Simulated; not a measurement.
Molecule: B₂H₆ (charge 0, singlet). 
Geometry from a B3LYP-D3(BJ)/def2-TZVP optimisation:
```xyz
8

B      0.8790     0.0024     0.0017
B     -0.8790    -0.0024    -0.0017
H     -0.0027     0.9741    -0.0040
H      1.4545     0.0082     1.0391
H      1.4585    -0.0002    -1.0335
H      0.0027    -0.9741     0.0040
H     -1.4585     0.0002     1.0335
H     -1.4545    -0.0082    -1.0391
```

Basis-set convergence of Hartree-Fock and MP2 correlation energies (hartree) with the program. Cores are frozen in the correlated levels unless marked. No spin-orbit coupling. No relativistic terms.

```tsv
basis	functions	E(HF)	E(corr, MP2)
cc-pVDZ	-	-52.81534	-0.21549
cc-pVTZ	144	[?]	[?]
```

What belongs in the gaps?


- cc-pVTZ, E(HF): -52.83499
- cc-pVTZ, E(corr, MP2): -0.26220
